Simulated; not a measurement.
`BO[SiH](C)F` + `C[SiH2]N` → `BN[SiH2]C` + `C[SiH](O)F`  (ligand exchange at a B–O bond)

Program: an electronic-structure code. Geometries: PBE0-D4/def2-TZVP. ΔE: electronic, gas phase. CCSD(T)/CBS is the MP2 limit (def2-TZVPP, def2-QZVPP) plus CCSD(T) − MP2 in def2-TZVPP, frozen cores. This one scheme is used for every species. DFT in def2-TZVPP. B3LYP here is the variant with VWN-RPA as its local correlation; programs differ in this. One conformer a species, not always the lowest.

```
         level  ΔE (eV)
      B3LYP-D4    -0.05
 HF/def2-TZVPP     0.07
 HF/def2-QZVPP     0.08
MP2/def2-QZVPP    -0.08
```

Problem. What does CCSD(T)/CBS give? (An estimate is asked.)

Solution. The calculation gave: -0.07 eV. The listed levels differ from it by 0.02, 0.14, 0.15, -0.01 eV.

Largest T1 diagnostic among the species: 0.012.

In def2-TZVPP, CCSD(T) changes the Hartree–Fock value by −0.14 eV (the triples alone add −0.02 eV) and MP2 changes it by −0.15 eV.

CCSD(T)/CBS has its own doubt, a few kJ/mol and more with outer-core shells, so smaller differences from it don't rank the levels.

Wall-clock times of runs on species here (9 to 12 atoms): PBE0-D4/def2-TZVPP single point (4 runs), 2.4 to 5 s each on 2 to 4 threads; PBE0-D4/def2-TZVP vibrational analysis (3 runs), 96 s to 3.8 min each on 2 threads. The processor was Arm Neoverse V2 (where recorded). Some hosts were shared, and the program was a development build.
